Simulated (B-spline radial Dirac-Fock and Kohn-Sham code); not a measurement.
Binding energies of Db⁸⁴⁺ at several levels of theory

System: Db⁸⁴⁺, 1s2 2s2 2p6 3s2 3p6 3d3 (predicted ground configuration).

The density-functional columns are spherical, spin-unpolarised Dirac-Kohn-Sham results without Breit or QED terms: −ε is minus the orbital energy of the initial state and ΔSCF the difference of two total energies. The reference in the last column comes from multi-electron Dirac-Fock with separately optimised hole states, Breit and Lamb-shift corrections added in first order. All numbers are from a radial B-spline solver, in eV; a selection of levels is shown. For the 1s level of heavy atoms much of the gap between ΔSCF and the reference is the Breit and QED part, -1185.4 eV here; for other levels the error of the functional can be larger.

```csv
level,LDA −ε,LDA ΔSCF,Dirac-Fock
K,168571.0,169613.3,168405.1
L1,39122.6,39374.0,39331.0
L2,38277.8,38599.1,38378.8
L3,30626.8,30865.5,30807.0
M1,15000.9,15102.4,15116.9
M2,14656.4,14766.5,14718.9
M3,12636.3,12729.8,12718.0
"M4,5",11936.3,12043.7,12031.1
```

Values without a named source are computed, but for edge energies of neutral atoms, which are taken from tables.
